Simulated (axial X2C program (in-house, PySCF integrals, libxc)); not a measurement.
DsH: from Re and ωe to a spectrum

A bond curve at the PBE0 level, 2c, was computed with an axial X2C code built on PySCF integrals (basis Ds dyall-cv3z [14s16p12d9f4g], H dyall-v3z [6s2p1d] (cores contracted in-house)) for the state Ω = 5/2 (⟨Sz⟩ = 0.51, ⟨Lz⟩ = 1.99 at PBE0). Its fit gives Re = 1.5531 Å, ωe = 2575.5 cm⁻¹, ωexe = 43.9 cm⁻¹ and αe = 1.817e-01 cm⁻¹; the masses are 281.0000 and 1.0078 u. Two-component means X2C with spin–orbit coupling and atomic mean-field Coulomb and Gaunt terms.

Problem. Find the reduced mass, Be and the force constant.

Solution. From the PBE0 values: μ = 1.0042 u. Be = 16.8576/(μ Re²) = 6.96 cm⁻¹. k = 5.8918×10⁻⁷ μ ωe² = 3.92 mdyn/Å.

Problem. Estimate De from a Morse curve and compare with the computed well depth of 2.813 eV to Ds + H.

Solution. De(Morse) = ωe²/(4ωexe) = 4.683 eV against 2.813 eV computed, a ratio of 1.66. The extrapolation overshoots: the well softens faster than a Morse curve, or the lowest atomic limit lies below the one to which the curve heads.

Problem. Where do the fundamental and the first overtone lie?

Solution. ν(1←0) = ωe − 2ωexe = 2487.7 cm⁻¹; ν(2←0) = 2ωe − 6ωexe = 4887.6 cm⁻¹.

Problem. Estimate the centrifugal constant by the Kratzer relation.

Solution. D = 4Be³/ωe² = 2.03e-04 cm⁻¹.

Problem. The dipole moment p changes by 0.44 D/Å at Re. What harmonic infrared intensity follows?

Solution. I = 42.256 × (dp/dR)²/μ = 8.1 km/mol.

The state is one determinant whose occupation by symmetry is held fixed; it was picked as the lowest of a PBE0 search that is not exhaustive. Dissociation energies refer to the lowest single-determinant-based atoms at the same level and basis. Density functionals use the spin component along the axis (collinear). Without a current term, density functionals place determinants with orbital angular momentum somewhat too high.

Run time: the calculation behind this (2 atoms in its input) took 13 s on one thread of Intel Xeon at 2.3 GHz. The host was shared with other jobs, which can slow a run.
